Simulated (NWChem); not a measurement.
```json
[
 {"": "A", "SMILES": "BO[SiH3]", "formula": "BSiH5O", "geometry optimised at": "PBE0/def2-SVP"},
 {"": "B", "SMILES": "[SiH3][O][GaH2]", "formula": "GaSiH5O", "geometry optimised at": "PBE0/def2-SVP"},
 {"": "C", "SMILES": "[Br][Ge][I]", "formula": "GeIBr, singlet", "geometry optimised at": "PBE0/def2-SVP"},
 {"": "D", "SMILES": "[I][GeH]", "formula": "GeHI, singlet", "geometry optimised at": "PBE0/def2-SVP"}
]
```

Q: Rank by static isotropic polarisability, lowest first, as NWChem gives it at PBE0/def2-SVPD; def2 core potentials past Kr. Flexible species stand in one conformer each, which need not be the lowest.

A: A (46.3 bohr³), B (60.3 bohr³), D (73.1 bohr³), C (95.0 bohr³)
